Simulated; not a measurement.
Born–Oppenheimer molecular dynamics of BCl$_{2}$H$_{3}$O$_{2}$ (8 atoms, charge 0, multiplicity 1). It starts at the highest image of a converged band, a first-order saddle point between two minima.

Method: RKS PBE0-D4/def2-SVP.

```
ensemble                      : NVE (velocity Verlet)
time step                     : 0.5 fs
steps asked                   : 200
starting velocities drawn for : 100 K
seed                          : 10788
```

First frame:

```xyz
8
Properties=species:S:1:pos:R:3
B -0.010 0.304 -0.054
Cl -0.074 -0.294 2.158
O 1.226 0.057 -0.517
H 1.322 -0.809 -0.924
Cl -1.484 -0.368 -0.811
O -0.165 1.682 0.487
H -1.053 2.020 0.297
H -0.156 1.173 1.552
```

**Question.** What does the run give?

**Answer.** All steps were run.

- steps done: 200
- time covered: 100 fs
- mean temperature over the second half: 1010 K
- spread of the potential energy over the second half: 4.3 meV per atom
- mean potential energy of the second half above the start: -88.1 meV per atom

The conserved energy stayed within 0.091 meV per atom of its start (net change 0.075 meV per atom), so the integration is sound. The system heated up, since it started high on the potential surface and ran downhill. A run of 0.1 ps of so small a system gives no equilibrium averages. The orbitals stay closed-shell, which can raise the energy where a bond breaks towards radicals; this wasn't checked here.

**Question.** What happens to the structure?

**Answer.** The step under study would form B1–O6, Cl2–H8 and break B1–Cl2, O6–H8. These pairs go: B1–O6 1.49 → 1.35 Å, Cl2–H8 1.59 → 1.28 Å, B1–Cl2 2.29 → 4.07 Å, O6–H8 1.18 → 4.65 Å. In the last frame they stand as after the step (other bonds may differ from the relaxed reactants and products). It ends as BClH2O2 + ClH. Pairs count as bonded within 1.25 times the sum of covalent radii (0.12 Å more for H–H). The details hang on the random start.

**Question.** How do temperature and energy run in time?

**Answer.** 
| time (fs) | T (K) | potential energy less start (eV) | conserved less start (meV/atom) |
| --- | --- | --- | --- |
| 0.0 | 100 | 0.000 | 0.00 |
| 5.0 | 75 | 0.020 | 0.03 |
| 10.0 | 48 | 0.041 | 0.06 |
| 15.0 | 53 | 0.037 | 0.08 |
| 20.0 | 155 | -0.042 | 0.07 |
| 25.0 | 380 | -0.217 | 0.03 |
| 30.0 | 644 | -0.422 | -0.01 |
| 35.0 | 817 | -0.556 | 0.00 |
| 40.0 | 878 | -0.603 | 0.06 |
| 45.0 | 885 | -0.608 | 0.08 |
| 50.0 | 930 | -0.643 | 0.05 |
| 55.0 | 1021 | -0.715 | 0.00 |
| 60.0 | 1085 | -0.764 | -0.01 |
| 65.0 | 1061 | -0.745 | 0.05 |
| 70.0 | 985 | -0.685 | 0.09 |
| 75.0 | 957 | -0.664 | 0.07 |
| 80.0 | 976 | -0.679 | 0.01 |
| 85.0 | 1038 | -0.728 | -0.01 |
| 90.0 | 1057 | -0.742 | 0.03 |
| 95.0 | 992 | -0.691 | 0.07 |
| 100.0 | 921 | -0.636 | 0.08 |

Run time: 12 min on 2 threads of Arm Neoverse N1, on a shared host, peak memory 0.19 GiB.
